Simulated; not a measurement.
Excited configurations of Ra46+: one electron is placed in a higher orbital outside [Kr] 4d5. The ground configuration is [Kr] 4d6. All-electron calculation, scalar-relativistic Kohn-Sham, PBE, spin-polarised, spherical densities, finite nucleus; open shells are filled with parallel spins first (spin-orbit coupling, left out, can overturn this in heavy ions); Fermi nuclear charge, rms radius 5.7211 fm. Program: a radial shooting solver on a logarithmic mesh with Libxc functionals. Excitation = E - E(ground); binding = E(ion) - E, where the ion is the core of charge +47; n* = 47/sqrt(2 binding) in atomic units. These energies are relativistic, and a one-electron ion of charge +47 with no core already has n* below n in this formula (scalar-relativistic equation, point nucleus: 5s 4.948, 5p 4.970, 5d 4.985, 6s 5.947, 6p 5.968, 6f 5.991, 7p 6.967, 7d 6.983, 7f 6.989). The quantum defect is therefore taken as that value minus n*, so that it holds no relativistic shift of the bare ion.

| outer orbital | excitation (eV) | binding (eV) | n* | quantum defect | eigenvalue (eV) | <r> (bohr) |
|---|---|---|---|---|---|---|
| 5s | 730.80 | 1760.7 | 4.132 | 0.817 | -1741.6 | 0.5515 |
| 5p | 868.08 | 1623.4 | 4.303 | 0.667 | -1605.3 | 0.5780 |
| 5d | 1008.5 | 1483.0 | 4.502 | 0.483 | -1465.1 | 0.5917 |
| 6s | 1352.8 | 1138.7 | 5.137 | 0.809 | -1128.5 | 0.8491 |
| 6p | 1425.4 | 1066.1 | 5.310 | 0.658 | -1056.4 | 0.8869 |
| 6f | 1569.4 | 922.13 | 5.709 | 0.281 | -912.23 | 0.9171 |
| 7p | 1736.7 | 754.79 | 6.310 | 0.657 | -747.83 | 1.257 |
| 7d | 1782.3 | 709.19 | 6.510 | 0.473 | -702.50 | 1.297 |
| 7f | 1823.0 | 668.48 | 6.705 | 0.284 | -661.57 | 1.312 |

The Delta-SCF ionisation energy is 2491.5 eV (NIST Atomic Spectra Database: 2477 eV, theoretical). Self-interaction in the functional shifts the binding energies and quantum defects, so they are the method's values and not measured ones. Open shells are spherical and high-spin; term and fine-structure splittings are not resolved. Spin-orbit splitting is averaged out at the scalar-relativistic level.

Time and hardware: 11 timed runs behind this needed 0.17 to 0.21 s of wall time each (median 0.19 s), on one thread (processor not recorded).
